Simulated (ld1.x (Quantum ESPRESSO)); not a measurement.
Transferability test, PAW potential for californium (Cf)

californium, PAW, made with ld1.x (Quantum ESPRESSO) 7.5 (LDA (PZ), fully relativistic). Core [Xe] 4f14 5d10, reference 5f10 6s2 6p6 6d0 7s1 7p1. Waves: 6s (bound): rcut 1.90, rcutus 2.55 bohr; 7s (bound): rcut 1.90, rcutus 2.55 bohr; 6p (bound): rcut 2.45, rcutus 2.70 bohr; 7p (bound): rcut 2.45, rcutus 2.70 bohr; 6d (bound, empty): rcut 2.20, rcutus 2.95 bohr; 6d channel at 0.5 Ry: rcut 2.20, rcutus 2.95 bohr; 5f (bound): rcut 1.15, rcutus 1.55 bohr; 5f channel at 0.3 Ry: rcut 1.15, rcutus 1.55 bohr. Local part: all-electron potential smoothed inside 1.95 bohr (lloc = -2). Core correction: Bessel-smoothed model core inside 1.40 bohr. Augmentation charge: BESSEL, radius 1.15 bohr.

Open shells are filled in proportion to 2j + 1 (rel_dist='average').

Energies are relative to the spin-unpolarised reference configuration 5f10 6s2 6p6 6d0 7s1 7p1; without spin polarisation the order of configurations can differ from experiment. Not all tests gave a result: test run stopped at test 4 of 7 (negative rho). The frozen-core shift is the all-electron ΔE with the core orbitals held at their reference shape minus the fully relaxed ΔE.

| valence configuration | charge | ΔE all-electron (eV) | error AE − PS (meV) | frozen-core shift (meV) |
| --- | --- | --- | --- | --- |
| 5f10 6s2 6p6 6d0 7s2 7p0 | 0 | -3.324 | +0.1 | 0.0 |
| 5f10 6s2 6p6 6d0 7s1 7p0 | +1 | 3.558 | +17 | +0.1 |
| 5f10 6s2 6p6 6d0 7s0 7p0 | +2 | 16.171 | +38 | +0.1 |

Levels in the configuration 5f10 6s2 6p6 6d0 7s0 7p0:

```tsv
level	all-electron (eV)	pseudo (eV)
5f j=5/2	-19.324	-19.462
5f j=7/2	-17.691	-17.821
6s j=1/2	-70.663	-70.781
6p j=1/2	-48.840	-48.966
6p j=3/2	-35.738	-35.779
```

The ghost test of this file was not conclusive.

Cost: the calculation behind this took 6 s of wall time on one thread (processor not recorded).
